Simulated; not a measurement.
These are the eigenvalues of the occupied orbitals of an atom or ion with whole-number occupations (hartree). Calculated with a radial shooting solver on a logarithmic mesh with Libxc functionals: scalar-relativistic Kohn-Sham, BLYP, spin-polarised, spherical densities, finite nucleus; Fermi nuclear charge, rms radius of each element as measured or else 0.836 A^(1/3) + 0.57 fm.

1s down: -4656.366
1s up: -4656.366
2s up: -919.5162
2s down: -919.5123
2p up: -764.0858
2p down: -764.0821
3s up: -268.4998
3s down: -268.3999
3p up: -225.5948
3p down: -225.4879
3d up: -190.2432
3d down: -190.1599
4s up: -101.4740
4s down: -101.3263
4p up: -87.11505
4p down: -86.97834
4d up: -73.46427
4d down: -73.32926
4f up: -59.58296
4f down: -59.42785

Which element is it, and in what charge state? The configuration may be excited. Open shells, if any, are filled with parallel spins first.

Answer. Z = 95, americium, charge +37: Am37+ in [Kr] 4d10 4f12. The list shows which subshells hold electrons but not how many an open one holds; the 1s level, -4656.4 hartree, gives Z - s = 96.5 by -(Z - s)^2/2, which with screening and relativity narrows Z to a few neighbours, and the depths of the outer levels then fix element, charge and occupations together.

The calculation behind this took 0.29 s on one thread (processor not recorded).
